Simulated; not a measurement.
Wavefunction ladder for C4H7FSi (`CC(F)C1=C[SiH2]1`)

| atom | x (Å) | y (Å) | z (Å) |
| --- | --- | --- | --- |
| C1 | -1.608 | 0.317 | -0.968 |
| C2 | -0.792 | -0.720 | -0.229 |
| F3 | -0.460 | -1.740 | -1.112 |
| C4 | 0.436 | -0.160 | 0.375 |
| C5 | 0.761 | 0.837 | 1.199 |
| Si6 | 2.220 | -0.086 | 0.671 |
| H7 | -1.015 | 0.762 | -1.769 |
| H8 | -2.499 | -0.142 | -1.399 |
| H9 | -1.915 | 1.107 | -0.281 |
| H10 | -1.394 | -1.184 | 0.562 |
| H11 | 0.222 | 1.609 | 1.735 |
| H12 | 2.898 | -1.051 | 1.570 |
| H13 | 3.146 | 0.450 | -0.354 |

Charge 0, multiplicity 1. All single points use the PBE0-D4/def2-TZVP geometry. It is one conformer, not always the lowest. Frozen core, restricted reference, the Gaussian-basis code of the program. CBS rows extrapolate triple and quadruple zeta; past MP2 they add the triple-zeta difference.

```tsv
basis	HF (Eh)	MP2 corr.	CCSD corr.	(T)	CCSD(T) total
def2-TZVPP	-543.95858	?	-1.06447	?	?
def2-QZVPP	?	?	–	–	–
CBS(def2)	-543.98152	-1.14941	-1.19437	as TZ	-545.22054
```

Fill in the withheld values. (Best estimate.)

The calculation gave: def2-TZVPP MP2 corr.: -1.01951; def2-TZVPP (T): -0.04465; def2-TZVPP CCSD(T) total: -545.06770; def2-QZVPP HF (Eh): -543.97874; def2-QZVPP MP2 corr.: -1.09413.

Wall-clock times of runs on this molecule (13 atoms): PBE0-D4/def2-TZVPP single point, 3.2 s; PBE0-D4/def2-TZVP relaxation, 23 s; MP2/def2-QZVPP single point, 37 s; CCSD(T)/def2-TZVPP single point, 8.1 min. They ran on 4 threads of Intel Xeon Platinum 8488C. The hosts were shared, and the program was a development build.
